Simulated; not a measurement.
The same ligand exchange along the group F, Br, I.

Calculated with an electronic-structure code (gas phase, PBE0-D4/def2-TZVP geometries, no zero-point term in ΔE). CCSD(T)/CBS adds triple-zeta CCSD(T) − MP2 to the extrapolated MP2 energy (def2 sets, frozen cores). This one scheme is used for every species. Elements past krypton have def2 core potentials. For Br, I outer-core shells are correlated without core-valence functions, which leaves a few kJ/mol of doubt a bond. Scalar relativity is left out up to krypton. One conformer a species, not always the lowest.

| reaction | HF/CBS(def2) (kJ/mol) | CCSD(T)/CBS(def2) (kJ/mol) |
| --- | --- | --- |
| `CC[SiH2]F` + NH₃ → `CC[SiH2]N` + H–F | 106 | 90 |
| `CC[SiH2]Br` + NH₃ → `CC[SiH2]N` + HBr | 52 | 57 |
| `CC[SiH2]I` + NH₃ → `CC[SiH2]N` + HI | 39 | 50 |

Largest T1 diagnostic: 0.010, for `CC[SiH2]F`.

Wall times of runs on species here: PBE0-D4/def2-TZVP relaxation (8 runs), 0.76 to 30 s each. They ran on 2 to 4 threads of various AMD EPYC, Arm Neoverse and Intel Xeon processors (where recorded), plus one NVIDIA H100 GPU for one of the runs. Some shared hosts and GPUs; development build.
